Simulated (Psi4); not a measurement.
Here is a job for Psi4. It runs SeCl⁺ as a closed-shell singlet, which is not its ground state: like the isovalent O₂, the ion has a triplet ground state.
```
memory 2 GB

molecule mol {
1 1
Se   -0.000000   -0.000000   -0.679313
Cl    0.000000    0.000000    1.358625
}

set {
  basis aug-cc-pvtz
  reference rks
}

energy('b3lyp')
print_variables()
```

Question: What does this run give for the number of basis functions, total energy, nuclear repulsion energy?

Answer: 
| Quantity | Value |
|---|---|
| number of basis functions | 109 |
| total energy | -2861.4607 Eh |
| nuclear repulsion energy | 150.0852 Eh |
